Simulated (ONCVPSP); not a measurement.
**PBE ONCV dataset for radium (Ra), scalar-relativistic all-electron reference.**

The input file (ONCVPSP 4.0.1):

```
# ATOM AND REFERENCE CONFIGURATION
# atsym  z   nc   nv     iexc    psfile
  Ra 88.00   13    3        4      upf
#
#   n    l    f
    1    0    2.00
    2    0    2.00
    2    1    6.00
    3    0    2.00
    3    1    6.00
    3    2   10.00
    4    0    2.00
    4    1    6.00
    4    2   10.00
    4    3   14.00
    5    0    2.00
    5    1    6.00
    5    2   10.00
    6    0    2.00
    6    1    6.00
    7    0    2.00
#
# PSEUDOPOTENTIAL AND OPTIMIZATION
# lmax
    2
#
#   l,   rc,      ep,       ncon, nbas, qcut
    0    2.65    0.00    4    8    5.90
    1    2.40    0.00    3    8    4.00
    2    2.10    0.06    3    8    4.00
#
# LOCAL POTENTIAL
# lloc, lpopt,  rc(5),   dvloc0
    4    5    1.70    4.00
#
# VANDERBILT-KLEINMAN-BYLANDER PROJECTORs
# l, nproj, debl
    0    2    1.90
    1    2    2.60
    2    2    3.30
#
# MODEL CORE CHARGE
# icmod, fcfact, rcfact
    2    0.20    1.00
#
# LOG DERIVATIVE ANALYSIS
# epsh1, epsh2, depsh
   -3.00    5.00    0.02
#
# OUTPUT GRID
# rlmax, drl
    6.00    0.01
#
# TEST CONFIGURATIONS
# ncnf
    4
# nvcnf
#   n    l    f
    3
    6    0    2.00
    6    1    6.00
    7    0    1.00
#
    3
    6    0    2.00
    6    1    6.00
    7    0    0.00
#
    3
    6    0    2.00
    6    1    6.00
    7    0    1.50
#
    3
    6    0    1.00
    6    1    6.00
    7    0    2.00
#
```

Command:

```bash
oncvpsp.x < Ra.dat > Ra.out
```

Output (shortened: citation, most of the input echo, consistency checks and plot data are left out):

```
ONCVPSP  (Optimized Norm-Conservinng Vanderbilt PSeudopotential)
scalar-relativistic version 4.0.1

#   n    l    f        energy (Ha)
    1    0    2.00    -3.8309009E+03
    2    0    2.00    -7.0402255E+02
    2    1    6.00    -5.9288558E+02
    3    0    2.00    -1.7463542E+02
    3    1    6.00    -1.4342973E+02
    3    2   10.00    -1.1457413E+02
    4    0    2.00    -4.2846105E+01
    4    1    6.00    -3.2640982E+01
    4    2   10.00    -2.1766859E+01
    4    3   14.00    -1.0014265E+01
    5    0    2.00    -8.9099918E+00
    5    1    6.00    -5.8659073E+00
    5    2   10.00    -2.5431269E+00
    6    0    2.00    -1.2849717E+00
    6    1    6.00    -6.0928112E-01
    7    0    2.00    -1.2059893E-01

Reference configufation results
  iterations    23
  all-electron total energy (Ha)   -2.49743103D+04

Begin loop to  construct optimized pseudo wave functions
and semi-local pseudopoentials for all angular momenta

Calculating optimized projector #   1

 for l=   0

    Fraction of norm inside rc  0.948919
    Optimizing pswf for qcut=   5.90 a_B^-1,  ecut=  17.38 Ha
    Residual kinetic energy error=  1.66D-08 Ha

    Energy error per electron        Cutoff
         Ha          eV             Ha
         0.01000     0.27211        7.12
         0.00100     0.02721        9.57
         0.00010     0.00272       11.53
         0.00001     0.00027       13.22

Calculating optimized projector #   2

 for l=   0

    Fraction of norm inside rc  0.065688
    Optimizing pswf for qcut=   5.90 a_B^-1,  ecut=  17.38 Ha
    Residual kinetic energy error=  4.72D-09 Ha

    Energy error per electron        Cutoff
         Ha          eV             Ha
         0.01000     0.27211        5.41
         0.00100     0.02721        8.56
         0.00010     0.00272       10.92
         0.00001     0.00027       12.96

   Wellstate for l =  1  n =  8
     eigenvalue =   1.9907
     asymptotic potential =   2.4907
     half-point radius =  3.9843

Calculating optimized projector #   1

 for l=   1

    Fraction of norm inside rc  0.709520
    Optimizing pswf for qcut=   4.00 a_B^-1,  ecut=   8.00 Ha
    Residual kinetic energy error=  1.48D-04 Ha

    Energy error per electron        Cutoff
         Ha          eV             Ha
         0.01000     0.27211        2.63
         0.00100     0.02721        6.16
         0.00010     0.00272       10.42
         0.00001     0.00027       43.40

Calculating optimized projector #   2

 for l=   1

    Fraction of norm inside rc  0.159932
    Optimizing pswf for qcut=   4.00 a_B^-1,  ecut=   8.00 Ha
    Residual kinetic energy error=  2.06D-03 Ha

    Energy error per electron        Cutoff
         Ha          eV             Ha
         0.01000     0.27211        6.54
         0.00100     0.02721        9.45
         0.00010     0.00272       43.12
         0.00001     0.00027       63.35

WARNING wellstate: moderately localized bound state found for n= 6 l=  2
WARNING scattering state with energy  0.05000000
WARNING will be used for the first projector

   Wellstate for l =  2  n =  6
     eigenvalue =   0.0500
     asymptotic potential =   0.5500
     half-point radius =  4.5209

   Wellstate for l =  2  n =  8
     eigenvalue =   3.3500
     asymptotic potential =   3.8500
     half-point radius =  3.6297

Calculating optimized projector #   1

 for l=   2

    Fraction of norm inside rc  0.189740
    Optimizing pswf for qcut=   4.01 a_B^-1,  ecut=   8.03 Ha
    Residual kinetic energy error=  9.43D-05 Ha

    Energy error per electron        Cutoff
         Ha          eV             Ha
         0.01000     0.27211        2.48
         0.00100     0.02721        3.54
         0.00010     0.00272        7.73
         0.00001     0.00027       68.63

Calculating optimized projector #   2

 for l=   2

    Fraction of norm inside rc  0.136532
    Optimizing pswf for qcut=   4.01 a_B^-1,  ecut=   8.03 Ha
    Residual kinetic energy error=  1.33D-02 Ha

    Energy error per electron        Cutoff
         Ha          eV             Ha
         0.01000     0.27211        9.17
         0.00100     0.02721       67.59
         0.00010     0.00272      113.89

Construct Vanderbilt / Kleinmman-Bylander projectors

B matrix Hermiticity error, ll=   0
   1   2    8.1771E-05

  Orthonormal projector coefficients  5.1567E+00  4.5160E-01

B matrix Hermiticity error, ll=   1
   1   2   -2.5673E-04

  Orthonormal projector coefficients  3.1434E+00  7.9830E-01

B matrix Hermiticity error, ll=   2
   1   2   -2.5121E-04

  Orthonormal projector coefficients  3.3414E+00  8.7297E-01

Model core correction analysis
  based on d2Exc/dn_idn_j

d2excae - all-electron derivatives

   -2.335909D-02   -1.855409D-02   -1.455308D-03
   -1.855395D-02   -2.065963D-02   -3.320317D-03
   -1.454799D-03   -3.318882D-03   -2.393811D-02

d2excps - pseudofunction derivatives with no core correction

   -3.464148D-02   -2.399913D-02   -2.482110D-03
   -2.400056D-02   -2.248363D-02   -3.884861D-03
   -2.481891D-03   -3.883422D-03   -2.406478D-02

rms 2nd derivative error    4.627165E-03

amplitude prefactor, scale prefactor
    7.5141    1.2047

d2excps - pseudofunction derivatives with core correction

   -2.340528D-02   -1.857323D-02   -1.524157D-03
   -1.857318D-02   -2.001965D-02   -3.418340D-03
   -1.523654D-03   -3.416884D-03   -2.397263D-02

rms 2nd derivative error    2.216916E-04

Pseudoatom total energy  -24.434496

Diagnostic tests using Vanderbilt-Kleinman-Bylander pseudopotentials
  1 or more projectors used as specified by nproj input data

   l    rcore       rmatch      e in        delta e   norm test  slope test

   0   2.6502159   2.7306822  -1.2849717   0.0000006   1.0001101   1.0001060
   0   2.6502159   2.7306822  -0.1205989   0.0000009   1.0000207   1.0000169

   1   2.4083166   2.4814383  -0.6092811   0.0000411   1.0000806   1.0001770
   1   2.4083166   2.4814383   1.9907189   0.0002277   1.0001778   1.0001778

   2   2.1113391   2.1754440   0.0500000  -0.0002567   0.9999215   0.9999215
   2   2.1113391   2.1754440   3.3500000  -0.0003774   1.0008890   1.0008890

 Testing for bound ghosts
   n   l    E NL Schr. Eq   E Basis Diag.   E Cutoff

   1   0       -1.284971       -1.284958     37.68
   2   0       -0.120598       -0.103479     37.68

   2   1       -0.609240       -0.609222     52.20

   3   2       -0.048261       -0.010371     76.70

 Testing for highly-localized positive-energy ghosts
       l    <radius>/rc     E Basis Diag.   E Cutoff

       0        0.575461        4.298356     37.68  WARNING - GHOST(+)

Test configuration 0

   n   l     f        eae           eps        diff
   1   0  2.0000-3830.90094581
   2   0  2.0000 -704.02254607
   2   1  6.0000 -592.88558064
   3   0  2.0000 -174.63541542
   3   1  6.0000 -143.42973143
   3   2 10.0000 -114.57413411
   4   0  2.0000  -42.84610549
   4   1  6.0000  -32.64098220
   4   2 10.0000  -21.76685889
   4   3 14.0000  -10.01426514
   5   0  2.0000   -8.90999178
   5   1  6.0000   -5.86590726
   5   2 10.0000   -2.54312686
   6   0  2.0000   -1.28497173   -1.28497115    5.82D-07
   6   1  6.0000   -0.60928112   -0.60924005    4.11D-05
   7   0  2.0000   -0.12059893   -0.12059806    8.64D-07

    Total energies and differences
      AE_ref= -2.49743103D+04  AE_tst= -2.49743103D+04  dif=  0.00D+00
      PS_ref= -2.44344963D+01  PS_tst= -2.44344963D+01  dif=  0.00D+00
      PSP excitation error=  0.00D+00

Test configuration 1

   n   l     f        eae           eps        diff
   1   0  2.0000-3831.11208771
   2   0  2.0000 -704.23353264
   2   1  6.0000 -593.09655715
   3   0  2.0000 -174.84636500
   3   1  6.0000 -143.64067711
   3   2 10.0000 -114.78508317
   4   0  2.0000  -43.05696922
   4   1  6.0000  -32.85182607
   4   2 10.0000  -21.97768594
   4   3 14.0000  -10.22508493
   5   0  2.0000   -9.12050053
   5   1  6.0000   -6.07626928
   5   2 10.0000   -2.75315950
   6   0  2.0000   -1.49371631   -1.49380389   -8.76D-05
   6   1  6.0000   -0.81570177   -0.81564229    5.95D-05
   7   0  1.0000   -0.28321674   -0.28320123    1.55D-05

    Total energies and differences
      AE_ref= -2.49743103D+04  AE_tst= -2.49741101D+04  dif=  2.00D-01
      PS_ref= -2.44344963D+01  PS_tst= -2.42343389D+01  dif=  2.00D-01
      PSP excitation error= -2.87D-05

Test configuration 2

   n   l     f        eae           eps        diff
   1   0  2.0000-3831.35967005
   2   0  2.0000 -704.48080411
   2   1  6.0000 -593.34380972
   3   0  2.0000 -175.09355671
   3   1  6.0000 -143.88786117
   3   2 10.0000 -115.03227425
   4   0  2.0000  -43.30398702
   4   1  6.0000  -33.09880451
   4   2 10.0000  -22.22463120
   4   3 14.0000  -10.47201574
   5   0  2.0000   -9.36681515
   5   1  6.0000   -6.32229822
   5   2 10.0000   -2.99855427
   6   0  2.0000   -1.73618819   -1.73640774   -2.20D-04
   6   1  6.0000   -1.05320931   -1.05306629    1.43D-04

    Total energies and differences
      AE_ref= -2.49743103D+04  AE_tst= -2.49737372D+04  dif=  5.73D-01
      PS_ref= -2.44344963D+01  PS_tst= -2.38614277D+01  dif=  5.73D-01
      PSP excitation error= -5.17D-05

Test configuration 3

   n   l     f        eae           eps        diff
   1   0  2.0000-3831.00144089
   2   0  2.0000 -704.12298099
   2   1  6.0000 -592.98601152
   3   0  2.0000 -174.73583655
   3   1  6.0000 -143.53015106
   3   2 10.0000 -114.67455501
   4   0  2.0000  -42.94649373
   4   1  6.0000  -32.74136276
   4   2 10.0000  -21.86723292
   4   3 14.0000  -10.11463637
   5   0  2.0000   -9.01024266
   5   1  6.0000   -5.96610098
   5   2 10.0000   -2.64319147
   6   0  2.0000   -1.38455332   -1.38458906   -3.57D-05
   6   1  6.0000   -0.70798001   -0.70793390    4.61D-05
   7   0  1.5000   -0.19930253   -0.19929847    4.06D-06

    Total energies and differences
      AE_ref= -2.49743103D+04  AE_tst= -2.49742305D+04  dif=  7.97D-02
      PS_ref= -2.44344963D+01  PS_tst= -2.43547598D+01  dif=  7.97D-02
      PSP excitation error= -1.27D-05

Test configuration 4

   n   l     f        eae           eps        diff
   1   0  2.0000-3831.34560918
   2   0  2.0000 -704.46381046
   2   1  6.0000 -593.32678248
   3   0  2.0000 -175.07599288
   3   1  6.0000 -143.87026621
   3   2 10.0000 -115.01464411
   4   0  2.0000  -43.28545777
   4   1  6.0000  -33.08004329
   4   2 10.0000  -22.20563766
   4   3 14.0000  -10.45290350
   5   0  2.0000   -9.34363369
   5   1  6.0000   -6.29729358
   5   2 10.0000   -2.96724007
   6   0  1.0000   -1.66052864   -1.66488482   -4.36D-03
   6   1  6.0000   -0.95204031   -0.95426348   -2.22D-03
   7   0  2.0000   -0.33432124   -0.33451694   -1.96D-04

    Total energies and differences
      AE_ref= -2.49743103D+04  AE_tst= -2.49728420D+04  dif=  1.47D+00
      PS_ref= -2.44344963D+01  PS_tst= -2.29635314D+01  dif=  1.47D+00
      PSP excitation error= -2.71D-03
```

The run took about 5.6 s on one core of a shared server CPU.
